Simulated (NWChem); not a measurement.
```
             SMILES    formula  geometry optimised at
-  ----------------  ---------  ---------------------
A           B(Br)Cl     BHBrCl          PBE0/def2-SVP
B  F[Si](F)([SeH])O  SiH2SeOF2          PBE0/def2-SVP
C      [SH][Zn][Cl]     ZnHSCl    PBE-D3(BJ)/def2-SVP
D       Fc1cc(F)co1    C4H2F2O          PBE0/def2-SVP
```

Task: Rank by dipole moment, lowest first, as NWChem gives it at LRC-wPBEh/6-31G*. Flexible species stand in one conformer each, which need not be the lowest.

Result: D (0.18 D), A (0.54 D), C (1.36 D), B (2.62 D)
